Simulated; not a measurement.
Kinetic energies: the exact non-interacting value of the Kohn-Sham orbitals and orbital-free approximations, as 100 (|E| - |E exact|)/|E exact|, negative where the magnitude is too small. Species: Ho38+ [Ar] 3d10 4s1; Am2+ [Rn] 5f7; Ba [Xe] 6s2; Mn [Ar] 3d5 4s2; Cu11+ [Ar]. All-electron calculation, non-relativistic Kohn-Sham, r2SCAN, spin-polarised, spherical densities, point nucleus; meta-GGA in the generalised Kohn-Sham scheme. Program: a radial shooting solver on a logarithmic mesh with Libxc functionals. Every spin shell is full or empty, so the densities are truly spherical. Functionals are evaluated on that one density, not self-consistently.

functional         Ho38+     Am2+       Ba       Mn    Cu11+
exact (hartree)  11192.9  27695.0  7883.62  1150.06  1591.39
Thomas-Fermi       -5.03    -4.35    -5.14    -6.60    -6.74
von Weizsacker    -58.84   -66.58   -59.93   -47.25   -47.68
TF + vW           +36.14   +29.08   +34.93   +46.15   +45.58
TF + vW/9          -0.45    -0.63    -0.69    -0.74    -0.92
TF + vW/5          +3.21    +2.34    +2.87    +3.95    +3.73
APBEK              +0.31    +0.07    +0.09    +0.11    -0.09
revAPBEK           +0.49    +0.19    +0.26    +0.39    +0.18
Perdew 92          -0.44    -0.63    -0.68    -0.73    -0.91
Thakkar            -0.40    -0.80    -0.63    -0.36    -0.57
Pearson            -0.77    -0.77    -0.91    -1.31    -1.50
PG1               +15.32   +11.63   +14.39   +20.33   +20.02
DePristo-Kress     +0.09    -0.18    -0.13    -0.07    -0.24
Ernzerhof          -0.13    -0.44    -0.43    -0.29    -0.44

Timing: 5 timed runs behind this needed 0.18 to 0.43 s of wall time each (median 0.27 s), on one thread (processor not recorded).
